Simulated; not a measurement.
Reaction (substitution at a C–C bond): `C=CC(=C)CF` + `NBO` → `NBOCF` + `C=CC=C`

Computed with an electronic-structure code on PBE0-D4/def2-TZVP structures; ΔE is electronic, products minus reactants. CBS: MP2 limit from def2 TZ/QZ plus the TZ coupled-cluster correction, frozen cores. This one scheme is used for every species. Functionals use def2-TZVPP. B3LYP here is the variant with VWN-RPA as its local correlation; programs differ in this. Each species was taken in one conformer, which may not be the lowest.

`C=CC(=C)CF`:

```xyz
13

C     1.278   -1.418    0.623
C     0.002   -1.097    0.411
C    -0.489    0.175   -0.101
C    -1.793    0.392   -0.276
C     0.528    1.225   -0.420
F    -0.054    2.378   -0.893
H     1.550   -2.392    1.008
H     2.094   -0.732    0.426
H    -0.769   -1.832    0.630
H    -2.516   -0.380   -0.040
H    -2.163    1.335   -0.656
H     1.224    0.862   -1.185
H     1.106    1.482    0.474
```

`NBO`:

Z-matrix (Å, degrees):
```
N
B 1 1.397
H 1 1.003 2 122.7
H 1 1.006 2 122.6 3 -180.0
O 2 1.371 1 118.7 3 -180.0
H 2 1.202 1 119.9 3 -0.0
H 5 0.957 2 112.5 1 -180.0
```

`NBOCF`:

```xyz
10

N    -1.001   -1.688    0.357
B    -0.238   -0.679   -0.223
O     0.177    0.369    0.570
C     0.826    1.440    0.010
F    -0.089    2.384   -0.392
H    -1.322   -2.487   -0.158
H    -1.287   -1.667    1.321
H     0.072   -0.724   -1.381
H     1.402    1.150   -0.876
H     1.460    1.903    0.770
```

`C=CC=C`:

Cartesian coordinates in Å:
```
C -1.565 0.920 -0.292
C -0.665 -0.062 -0.280
C 0.665 0.062 0.280
C 1.565 -0.920 0.292
H -1.340 1.894 0.131
H -2.549 0.784 -0.722
H -0.919 -1.028 -0.712
H 0.919 1.028 0.713
H 1.340 -1.894 -0.132
H 2.549 -0.785 0.722
```

CCSD(T)/CBS gives +0.28 eV.

Question: Another level gave +0.22 eV. Which?
A. MP2/def2-TZVPP
B. r2SCAN/def2-TZVPP
C. HF/def2-TZVPP
D. B3LYP/def2-TZVPP

Answer: B. r2SCAN 0.22, HF/def2-TZVPP 0.09, MP2/def2-TZVPP 0.30, B3LYP 0.15 eV.

Largest T1 diagnostic among the species: 0.012.

In def2-TZVPP, CCSD(T) changes the Hartree–Fock value by +0.16 eV (the triples alone add +0.01 eV) and MP2 changes it by +0.21 eV. The D4 term adds +0.05 eV with B3LYP and +0.03 eV with PBE0; it sums over pairs of atoms, weighted by their polarisabilities, and B3LYP, whose exchange is more repulsive, gets the larger term.

CCSD(T)/CBS has its own doubt, a few kJ/mol and more with outer-core shells, so smaller differences from it don't rank the levels.

Wall times of runs on species here (7 to 13 atoms): PBE0-D4/def2-TZVPP single point (4 runs), 1.6 to 3.3 s each on 2 to 4 threads; PBE0-D4/def2-TZVP relaxation (4 runs), 15 to 23 s each on 2 to 4 threads; CCSD(T)/def2-TZVPP single point (4 runs), 18 s to 6.1 min each on 2 to 4 threads; PBE0-D4/def2-TZVP vibrational analysis (2 runs), 62 s to 2.1 min each on 2 threads. They ran on Arm Neoverse V1 or Arm Neoverse V2 (where recorded). Some hosts were shared, so the times are rough. The program was a development build.
